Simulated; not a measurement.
Species: U60+. Configuration: [Ar] 3d10 4s2 4p2.

All-electron calculation, scalar-relativistic Kohn-Sham, LDA (Slater exchange, VWN5 correlation), spin-polarised, spherical densities, finite nucleus; open shells are filled with parallel spins first (spin-orbit coupling, left out, can overturn this in heavy ions); Fermi nuclear charge, rms radius 5.8571 fm. Program: a radial shooting solver on a logarithmic mesh with Libxc functionals.

Energy parts (eV):
| part | energy |
|---|---|
| total | -678575.46 |
| kinetic | 809724.05 |
| electron-nucleus | -1590943.37 |
| Hartree | 111210.66 |
| exchange-correlation | -8566.80 |

Orbitals (lengths in bohr, moments of r in powers of bohr; r(90%) holds 90 % of the orbital's charge):
orbital,occ.,eigenvalue (eV),r(90%)
1s up,1,-119455.3,0.0253
1s down,1,-119452.0,0.0253
2s up,1,-25231.86,0.0894
2s down,1,-25229.85,0.0894
2p up,3,-21594.33,0.0871
2p down,3,-21591.66,0.0871
3s up,1,-8863.128,0.213
3s down,1,-8860.135,0.213
3p up,3,-7841.292,0.222
3p down,3,-7837.940,0.222
3d up,5,-6990.025,0.207
3d down,5,-6987.014,0.207
4s up,1,-4350.052,0.406
4s down,1,-4336.808,0.406
4p up,2,-3964.968,0.426
4p down,0,-3951.563,0.427

The highest occupied level is 4p up at -3965.0 eV. The electron density at the nucleus is 6.747e+06 e/bohr^3 (large components only). For comparison, the ionisation energy in NIST's Atomic Spectra Database is 4214 eV (theoretical). In exact Kohn-Sham theory the highest level is minus the ionisation energy; the functional's error, spin-orbit coupling or QED terms that a run lacks, the filling of open shells and the uncertainty of a tabulated value can all part the two. Summed over all electrons, <r^2> = 0.8303 bohr^2, which gives a Langevin (diamagnetic) susceptibility term of -0.658 x 10^-6 cm^3/mol.

Run time: the run behind this took 0.17 s of wall time on one thread (processor not recorded).
